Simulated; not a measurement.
Th79+, 11 electrons, occupied as [Ne] 3s1.

Calculated with a radial shooting solver on a logarithmic mesh with Libxc functionals: scalar-relativistic Kohn-Sham, r2SCAN, spin-polarised, spherical densities, finite nucleus; open shells are filled with parallel spins first (spin-orbit coupling, left out, can overturn this in heavy ions); meta-GGA in the generalised Kohn-Sham scheme; Fermi nuclear charge, rms radius 5.7848 fm.

Energy parts (hartree):
part                       energy
total                 -17621.3143
kinetic                21623.3087
electron-nucleus      -40180.7196
Hartree                 1118.9922
exchange-correlation    -182.8956

Orbitals (lengths in bohr, moments of r in powers of bohr; r(max) is where P^2 peaks):
\begin{tabular}{lrrrrrr}
orbital & occ. & eigenvalue (hartree) & <r^4> & <r^2> & r(max) & <1/r> \\ \hline
1s up & 1 & -4334.136 & 2.193e-07 & 0.0002781 & 0.008447 & 118.0 \\
1s down & 1 & -4333.906 & 2.193e-07 & 0.0002781 & 0.008448 & 118.0 \\
2s up & 1 & -1025.879 & 0.00002851 & 0.004057 & 0.04960 & 28.19 \\
2s down & 1 & -1025.666 & 0.00002846 & 0.004056 & 0.04961 & 28.19 \\
2p up & 3 & -905.0415 & 0.00002477 & 0.003550 & 0.04201 & 23.82 \\
2p down & 3 & -904.8083 & 0.00002469 & 0.003547 & 0.04201 & 23.82 \\
3s up & 1 & -422.1642 & 0.0007589 & 0.02275 & 0.1341 & 11.32 \\
3s down & 0 & -419.0975 & 0.0007626 & 0.02278 & 0.1340 & 11.34 \\
3p up & 0 & -387.0052 & 0.0008088 & 0.02313 & 0.1341 & 10.08 \\
3p down & 0 & -384.2137 & 0.0008151 & 0.02318 & 0.1340 & 10.09 \\
4s up & 0 & -224.7482 & 0.008076 & 0.07651 & 0.2638 & 6.078 \\
\end{tabular}

The highest occupied level is 3s up at -11487.7 eV. Summed over all electrons, <r^2> = 0.05271 bohr^2, which gives a Langevin (diamagnetic) susceptibility term of -0.0417 x 10^-6 cm^3/mol. Spin moment in Bohr magnetons: 1. The density falls to 0.001 e/bohr^3 at r = 0.40 bohr. The spin density at the nucleus is 101983 e/bohr^3 (1s 437, 2s 140, 3s 101407).

The run behind this took 0.06 s (wall time) on one thread (processor not recorded).
